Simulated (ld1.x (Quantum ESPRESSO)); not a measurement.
# What one change does to a pseudopotential (Es, TM)

```json
{"Element": "Es", "Generator": "ld1.x (Quantum ESPRESSO) 7.5", "Type": "norm-conserving Troullier–Martins (Kleinman–Bylander form)", "Functional": "PBE", "Relativity": "scalar-relativistic", "Frozen core": "[Rn]", "Valence charge": "13", "Reference configuration": "5f11 6d0 7s1.5 7p0.5", "Partial waves": "7p (bound): rc 3.65 bohr; 6d (bound, empty): rc 2.50 bohr; 5f (bound): rc 1.25 bohr; 7s (bound): rc 2.50 bohr", "Local potential": "the s channel", "Core correction": "none"}
```

All-electron outer shells of the reference configuration (PBE, scalar-relativistic, ld1.x):

| shell | level (eV) | outermost node (bohr) | outermost maximum (bohr) |
| --- | --- | --- | --- |
| 6s | -59.16 | 0.67 | 1.17 |
| 6p | -25.52 | 0.77 | 1.43 |
| 5f | -5.50 | 0.38 | 0.84 |
| 7s | -4.61 | 1.53 | 3.17 |
| 7p | -1.28 | 2.02 | 4.98 |
| 6d | -1.28 | 0.93 | 2.35 |

Change: wave 7s (bound): rc 2.50 bohr becomes 7s (bound): rc 3.54 bohr.

Cutoffs: the cutoffs (Ry, on a coarse ladder) from which the occupation-weighted sum of valence levels, in a spherical-Bessel basis at the reference potential, stays within 10 and 1 mRy of its value at 400 Ry; they do not see the model core or the augmentation charge, which bear on the density cutoff. Errors are all-electron minus pseudo energies relative to the spin-unpolarised reference configuration.

Task: How do hardness, ghosts and transferability respond?

Result: The potential gets neither clearly harder nor softer (160 Ry and 230 Ry → 160 Ry and 230 Ry); the f channel sets the loose cutoff, while the largest relative change is in s, which becomes softer; the number of tests that count goes from 6 to 7; the errors of the 6 common tests hardly move; neither file shows a bound ghost at the reference potential, the only one tested.

| quantity | base | changed |
| --- | --- | --- |
| cutoff, loose | 160 Ry | 160 Ry |
| cutoff, tight | 230 Ry | 230 Ry |
| loose cutoff by channel (10 mRy a level) | p 6 Ry, f 140 Ry, s 8 Ry | p 6 Ry, f 140 Ry, s 6 Ry |
| bound ghosts | none | none |
| tests counted (converged, no solver errors) | 6 of 7 | 7 of 7 |
| error for 5f11 6d0 7s1 7p0, meV [ΔE 5.05 eV] | +17 | +16 |
| error for 5f11 6d0 7s0 7p0, meV [ΔE 17.53 eV] | +217 | +209 |
| error for 5f10 6d0 7s0 7p0, meV [ΔE 43.87 eV] | -949 | -888 |
| error for 5f12 6d0 7s0 7p0, meV [ΔE 5.04 eV] | -615 | -645 |
| error for 5f11 6d0 7s1.5 7p0, meV [ΔE 1.03 eV] | +1.5 | +1.4 |
| error for 5f10 6d1 7s2 7p0, meV [ΔE 4.07 eV] | -562 | -621 |
| s: phases at 3.95 bohr within 0.05 rad from the reference energy up to (Ry; the scan ends near 5) | 0.8 | 1.0 |
| p: phases at 3.95 bohr within 0.05 rad from the reference energy up to (Ry; the scan ends near 5) | 1.0 | 0.8 |
| d: phases at 3.95 bohr within 0.05 rad from the reference energy up to (Ry; the scan ends near 5) | 1.1 | 1.0 |
| f: phases at 3.95 bohr within 0.05 rad from the reference energy up to (Ry; the scan ends near 5) | 0.5 | 0.4 |

Base: Tests not counted: 5f11 6d0 7s2 7p0 (solver errors, printed error +6.1 meV). These tests converged, but a pseudo level misses the all-electron one widely, so the file describes the atom poorly there or has found another state: 5f10 6d0 7s0 7p0: 5f by 2.5 eV (a node warning on the way). Changed file: These tests converged, but a pseudo level misses the all-electron one widely, so the file describes the atom poorly there or has found another state: 5f10 6d0 7s0 7p0: 5f by 2.4 eV (a node warning on the way).

Run times: of two timed runs behind this, the shorter took 2.6 s of wall time and the longer 2.7 s, on one thread (processor not recorded).
